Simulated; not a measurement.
Fm80.6+, 19.4 electrons, occupied as [Ne] 3s2 3p5.4 3d2 (fractional occupations, a model configuration). Method: scalar-relativistic Kohn-Sham, LDA (Slater exchange, Perdew-Wang correlation), spin-unpolarised, spherical densities, finite nucleus; Fermi nuclear charge, rms radius 5.89 fm (estimated from 0.836 A^(1/3) + 0.57 fm); computed with a radial shooting solver on a logarithmic mesh with Libxc functionals. Some entries of the table are withheld. Estimate them.

orbital  occ.  eigenvalue (hartree)  <r^2> (bohr^2)
1s          2             -5501.500       0.0002051
2s          2             -1270.839             (1)
2p          6             -1073.237        0.002790
3s          2                   (2)         0.01767
3p        5.4                   (3)             (4)
3d          2                   (5)         0.01528

Answer. 
(1) 2s <r^2> (bohr^2): 0.002990
(2) 3s eigenvalue (hartree): -493.1256
(3) 3p eigenvalue (hartree): -437.1950
(4) 3p <r^2> (bohr^2): 0.01900
(5) 3d eigenvalue (hartree): -401.3912

Timing: the run behind this took 0.06 s of wall time on one thread (processor not recorded).
